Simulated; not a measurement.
The same path of CH$_{6}$FNSi (10 atoms, charge 0, multiplicity 1) was run 3 times with different band settings. Lost on the way: Si1–F2, Si1–H3. Made: F2–H3.

These are results of RKS PBE-D4/cc-pVDZ, not measurements.

Relaxed end points:

```xyz
10
Properties=species:S:1:pos:R:3
Si 0.148 0.032 -0.106
F 0.443 -0.074 1.541
H 1.499 0.181 -0.753
N -0.789 1.431 -0.559
H -1.757 1.467 -0.220
H -0.352 2.346 -0.400
C -0.777 -1.525 -0.596
H -1.771 -1.563 -0.103
H -0.931 -1.557 -1.693
H -0.212 -2.428 -0.291
```

```xyz
10
Properties=species:S:1:pos:R:3
Si 0.267 0.116 -0.750
F 1.351 -0.233 1.699
H 1.683 0.050 0.836
N -0.927 1.379 -0.719
H -1.945 1.255 -0.675
H -0.665 2.369 -0.696
C -0.887 -1.420 -0.732
H -1.386 -1.493 0.259
H -1.676 -1.356 -1.512
H -0.315 -2.356 -0.890
```

Common settings: optimiser quadratic models (default); start path through a guess of the saddle point; force threshold 0.05 eV/Å; iteration limit 60; end points relaxed.

| run | movable images | climbing image | spring |
| --- | --- | --- | --- |
| 1 | 7 | yes | 5.0 eV/Å² |
| 2 | 2 | no | 5.0 eV/Å² |
| 3 | 7 | yes | 20.0 eV/Å² |

Problem. What does each run give, and how far can it be trusted?

Solution. Run 1: converged after 12 iterations, highest image 2.898 eV above the first end. Neighbouring images differ by up to 1.4 eV, so the band resolves the path poorly. A vibrational analysis at the climbing image gives one clearly imaginary mode, 891i cm⁻¹: a first-order saddle point.
Run 2: converged after 15 iterations, highest image 2.616 eV above the first end. The highest image is an end point: on this band no image between the ends rises above it. So few images can step over the top or miss a turn of the path.
Run 3: converged after 10 iterations, highest image 2.898 eV above the first end. Neighbouring images differ by up to 1.4 eV, so the band resolves the path poorly. Another band between the same ends (7 images) ends at a top of the same energy, where a vibrational analysis finds 1 clearly imaginary mode.
The orbitals stay closed-shell, which can raise the energy where a bond breaks towards radicals; this wasn't checked here.

Wall time of the runs: PBE-D4/cc-pVDZ relaxation (2 runs, 10 atoms), 6.1 to 7.5 s each; PBE-D4/cc-pVDZ vibrational analysis, 22 s; PBE-D4/cc-pVDZ path search (3 runs, 10 atoms), 19 to 54 s each. They ran on 2 threads of AMD EPYC 9R45 (Zen 5). Launch command: `dft run input.yaml --threads 2 --pin off --max-ram 3072MiB --backend cpu --events-out ev --progress --plain --runs-dir out`. The times give a sense of scale, and aren't a controlled comparison. The hosts were shared, so the times are rough. The program was a development build.
